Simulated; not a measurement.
Fractional charge and spin in the 6s shell of francium: the spin-up occupation runs from 0 to 1 and the spin-down occupation from 0 to 1; the fullest corner is Fr2+, [Xe] 4f14 5d10 6p(up 2.5, down 2.5) 6s(up 1, down 1). Calculated with a radial shooting solver on a logarithmic mesh with Libxc functionals: scalar-relativistic Kohn-Sham, PBEsol, spin-polarised, spherical densities, finite nucleus; Fermi nuclear charge, rms radius of each element as measured or else 0.836 A^(1/3) + 0.57 fm. Energy (eV) minus the two flat planes that join the four corners (they meet along the diagonal where the two added fractions sum to one electron); zero is where a piecewise linear energy would lie.

down \ up       0     0.5       1
0           0.000  -1.492   0.000
0.5        -1.492   0.210  -1.420
1           0.000  -1.420   0.000

Corners above the fullest one (they belong to Fr3+ and the next ion): (up 1, down 0) 49.532 eV, (up 0, down 1) 49.532 eV, (up 0, down 0) 111.56 eV. With half an added electron in each spin the energy lies 0.210 eV from the planes, and with half an added electron in spin up alone -1.492 eV. The planes are only a guide here: the flat-plane condition holds for ground states with one frontier orbital, while this shell lies below other occupied shells, so the corners above the fullest one are inner-hole states and not the ground states of those ions.

Timing: 6 timed runs behind this needed 0.29 to 0.31 s of wall time each (median 0.3 s), on one thread (processor not recorded).
